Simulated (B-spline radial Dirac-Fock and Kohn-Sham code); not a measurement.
The computed values come from a radial B-spline solver: Dirac-Fock energy differences between relaxed states, corrected for Breit and QED terms. Free atoms and ions in their tabulated ground configurations, energies from the vacuum level.

Question: Order these levels by binding energy, lowest first.
A. Bk²⁺ 4d5/2
B. Cs³⁺ 3d5/2
C. Cu⁷⁺ 2p1/2
D. Cu⁷⁺ 2s
E. F⁵⁺ 1s
F. Rh⁴⁺ 3p3/2

Answer: F (567.1 eV), B (764.0 eV), E (868.3 eV), A (921.8 eV), C (1139.9 eV), D (1287.7 eV).
